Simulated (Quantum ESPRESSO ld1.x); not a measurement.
Results of a calculation; reference values are marked as such.
Problem. At7+, configuration [Xe] 4f14 5d10. Level of theory: Dirac Kohn-Sham, PBE, spin-unpolarised, spherical densities, point nucleus (ld1.x of Quantum ESPRESSO 7.5). Some entries of the table are withheld. Estimate them.

| orbital | occ. | eigenvalue (hartree) | <r^2> (bohr^2) | <1/r> (bohr^-1) |
|---|---|---|---|---|
| 1s1/2 | 2 | -3522.30 | 0.0003248 | 107.4 |
| 2s1/2 | 2 | -640.541 | 0.004850 | 26.72 |
| 2p1/2 | 2 | (1) | 0.003395 | 26.64 |
| 2p3/2 | 4 | (2) | 0.004571 | 20.80 |
| 3s1/2 | 2 | -158.664 | 0.03139 | 9.780 |
| 3p1/2 | 2 | -147.570 | 0.02843 | (3) |
| 3p3/2 | 4 | -126.021 | 0.03470 | (4) |
| 3d3/2 | 4 | -108.019 | 0.02632 | 8.051 |
| 3d5/2 | 6 | -103.489 | 0.02801 | 7.719 |
| 4s1/2 | 2 | -39.7942 | 0.1489 | 4.167 |
| 4p1/2 | 2 | -34.9304 | 0.1502 | 4.055 |
| 4p3/2 | 4 | -29.5474 | 0.1802 | 3.526 |
| 4d3/2 | 4 | -21.6813 | 0.1845 | 3.336 |
| 4d5/2 | 6 | -20.6776 | 0.1946 | 3.219 |
| 4f5/2 | 6 | -10.4281 | 0.2039 | 2.908 |
| 4f7/2 | 8 | -10.1890 | 0.2096 | 2.864 |
| 5s1/2 | 2 | -9.96978 | 0.6935 | 1.775 |
| 5p1/2 | 2 | -8.22861 | 0.7765 | 1.658 |
| 5p3/2 | 4 | -7.12091 | 0.9366 | 1.468 |
| 5d3/2 | 4 | -4.61574 | 1.290 | 1.231 |
| 5d5/2 | 6 | -4.46218 | 1.362 | 1.192 |

Solution. 
(1) 2p1/2 eigenvalue (hartree): -615.981
(2) 2p3/2 eigenvalue (hartree): -520.400
(3) 3p1/2 <1/r> (bohr^-1): 9.682
(4) 3p3/2 <1/r> (bohr^-1): 8.150

Run time: the calculation behind this took 1.4 s on one thread (processor not recorded).
